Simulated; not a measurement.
The numbers below are computed, except where a source is named.
All-electron atom: Be IV in 2s1 (not the ground configuration).

Level of theory: Dirac Kohn-Sham, BLYP, spin-unpolarised, spherical densities, finite nucleus; Fermi nuclear charge, rms radius 2.519 fm (a radial shooting solver on a logarithmic mesh with Libxc functionals).

Energy parts (hartree):
part                    energy
total                 -1.97338
kinetic                1.95495
electron-nucleus      -3.95539
Hartree                0.29972
exchange-correlation  -0.27266

Orbitals (lengths in bohr, moments of r in powers of bohr; <r^-3> diverges for s and p1/2; r(max) is where P^2 peaks):
| orbital | occ. | eigenvalue (hartree) | <r^-3> | <r^4> | <r> | r(max) | small-component weight |
|---|---|---|---|---|---|---|---|
| 2s1/2 | 1 | -1.75416 | - | 11.51 | 1.506 | 1.300 | 5.20e-05 |

The highest occupied level is 2s1/2 at -47.733 eV. The density falls to 0.001 e/bohr^3 at r = 2.71 bohr. The electron density at the nucleus is 2.549 e/bohr^3. Summed over all electrons, <r^2> = 2.645 bohr^2, which gives a Langevin (diamagnetic) susceptibility term of -2.1 x 10^-6 cm^3/mol.

The run behind this took 0.04 s of wall time on one thread (processor not recorded).
